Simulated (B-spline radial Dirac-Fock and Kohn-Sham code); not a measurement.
## Rf⁸⁶⁺: eigenvalues, ΔSCF and the reference

System: the Rf⁸⁶⁺ ion, [Ne] 3s2 3p6 (predicted ground configuration).

The density-functional columns are spherical, spin-unpolarised Dirac-Kohn-Sham results without Breit or QED terms: −ε is minus the orbital energy of the initial state and ΔSCF the difference of two total energies. The reference in the last column comes from multi-electron Dirac-Fock with separately optimised hole states, Breit and Lamb-shift corrections added in first order. All numbers are from a radial finite-basis atomic code, in eV; a selection of levels is shown. The Kohn-Sham columns are given as differences from the reference. For the 1s level of heavy atoms much of the gap between ΔSCF and the reference is the Breit and QED part, -1146.6 eV here; for other levels the error of the functional can be larger.

```
level  LDA −ε − DF  LDA ΔSCF − DF  Dirac-Fock
    K       +137.2        +1166.1    165169.3
   L1       -208.4          +42.2     39084.6
   L2       -104.4         +214.9     38159.3
   L3       -175.9          +63.7     30945.2
   M1       -107.7           -6.6     15325.8
   M2        -47.3          +62.5     14949.7
   M3        -70.1          +23.5     13006.1
```

For the outermost level NIST gives 13010 ± 240 eV (theoretical); the differences from it are LDA −ε -74.00, LDA ΔSCF +19.55, Dirac-Fock -3.93 eV.

Values without a named source are computed, but for edge energies of neutral atoms, which are taken from tables.
